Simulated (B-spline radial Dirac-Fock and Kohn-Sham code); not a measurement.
The computed values come from a radial B-spline solver: relaxed Dirac-Fock hole states (ΔSCF) with Breit and QED corrections and a finite nucleus. Free atoms and ions in their tabulated ground configurations, energies from the vacuum level.

Q: Order these levels by binding energy, lowest first.
A. Sc⁷⁺ 2p3/2
B. Ag²⁺ 3s
C. Bk⁵⁺ 4d5/2
D. Xe⁴⁺ 3p3/2
E. Pd³⁺ 3s
F. Sn 3s

A: A (554.2 eV), E (725.1 eV), B (753.5 eV), F (895.7 eV), C (978.2 eV), D (993.4 eV).
